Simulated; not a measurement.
Gas-phase electronic energies from the program, PBE0-D4/def2-TZVP geometries. CCSD(T)/CBS adds triple-zeta CCSD(T) − MP2 to the extrapolated MP2 energy (def2 sets, frozen cores). This one scheme is used for every species. DFT in def2-TZVPP. B3LYP here is the variant with VWN-RPA as its local correlation; programs differ in this. HSE06 is defined as in plane-wave codes. For Se outer-core shells are correlated without core-valence functions, which leaves a few kJ/mol of doubt a bond. Scalar relativity is left out up to krypton. Each species was taken in one conformer, which may not be the lowest.

Consider the formal exchange of groups at the Se–C bond: `NC#C[SeH]` + `[F][AlH][F]` → `[F][Al]([F])[SeH]` + `C#CN`.

| level | ΔE (kJ/mol) | difference from CCSD(T)/CBS |
| --- | --- | --- |
| r2SCANh-D4 | -148.2 | 5.4 |
| ωB97M-V | -146.7 | 6.9 |
| B2PLYP | -143.5 | 10.1 |
| B3LYP | -140.8 | 12.8 |
| HSE06 | -142.9 | 10.7 |
| CAM-B3LYP | -142.3 | 11.3 |
| LC-ωPBE | -144.2 | 9.4 |
| MP2/def2-SVP | -146.7 | 6.9 |
| CCSD/def2-SVP | -147.8 | 5.8 |
| CCSD/def2-TZVPP | -148.4 | 5.2 |
| CCSD(T)/CBS | -153.6 | 0 |

(1) What do rigid-rotor, harmonic-oscillator terms from PBE0-D4/def2-TZVP frequencies (298.15 K, 1 bar) make of the CCSD(T)/CBS value? (Estimate.)

Largest T1 diagnostic among the species: 0.013.

Answers

(1) Computed: ΔZPE = +6.5 kJ/mol, ΔH = -146.6 kJ/mol, ΔS = 5 J/(mol·K), ΔG = -147.9 kJ/mol.

From BLYP to BHLYP (50 % exact exchange), in def2-TZVPP and without D4, ΔE moves by −12.9 kJ/mol. At CCSD(T), def2-SVP lies +8.5 kJ/mol from the extrapolated value and def2-TZVPP +7.4 kJ/mol.

CCSD(T)/CBS has its own doubt, a few kJ/mol and more with outer-core shells, so smaller differences from it don't rank the levels.

Wall-clock times of runs on species here (4 to 7 atoms): CCSD(T)/def2-SVP single point (4 runs), 0.4 to 5.5 s each; r2SCANh-D4/def2-TZVPP single point (4 runs), 0.9 to 9 s each; LC-wPBE/def2-TZVPP single point (2 runs), 2.5 to 4.8 s each; wB97M-V/def2-TZVPP single point (4 runs), 1.9 to 19 s each; PBE0-D4/def2-TZVP relaxation (4 runs), 4.1 to 39 s each; PBE0-D4/def2-TZVP vibrational analysis (4 runs), 15 s to 2.1 min each. They ran on 2 threads of AMD EPYC 7B13 (where recorded). Some hosts were shared, so the times are rough. The program was a development build.
